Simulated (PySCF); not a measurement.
The geometry has D4h symmetry (within 0.05 Å) and had no frequency check at the DFT level, so a distortion to lower symmetry isn't ruled out.

Delta-SCF ions had no search for a lower state. Excitations are Tamm–Dancoff values on a coarser integration grid. The basis has no diffuse functions, so Rydberg states are missing or too high.

Z-matrix (Å, degrees):
```
C
H 1 1.0880
B 1 1.6212 2 131.85
H 3 1.1916 1 138.17 2 -0.07
C 3 1.6213 4 138.16 1 179.91
H 5 1.0880 3 131.83 4 0.05
B 5 1.6213 6 131.83 3 90.03
H 7 1.1916 5 138.17 6 -0.10
B 5 1.6214 6 131.83 7 179.96
H 9 1.1916 5 138.18 6 0.03
B 5 1.6216 6 131.83 7 89.98
H 11 1.1916 5 138.18 6 0.01
```
Charge 0, multiplicity 1.

Question: Predict the dipole moment, brightest of the four lowest singlets (TDA), S1 excitation (TDA), HOMO–LUMO gap, LUMO, total energy, vertical ionisation energy (Delta-SCF) and S1–T1 gap (TDA) from CAM-B3LYP-D3(BJ)/def2-SVP // PBE0-D3(BJ)/def2-SVP in PySCF.

Answer: 
```
Item                                                Value
-------------------------------------------  ------------
dipole moment                                   0.000 e·Å
brightest of the four lowest singlets (TDA)       7.73 eV
S1 excitation (TDA)                               7.43 eV
HOMO–LUMO gap                                    10.82 eV
LUMO                                              1.79 eV
total energy                                 -178.9875 Ha
vertical ionisation energy (Delta-SCF)            9.87 eV
S1–T1 gap (TDA)                                   1.33 eV
```
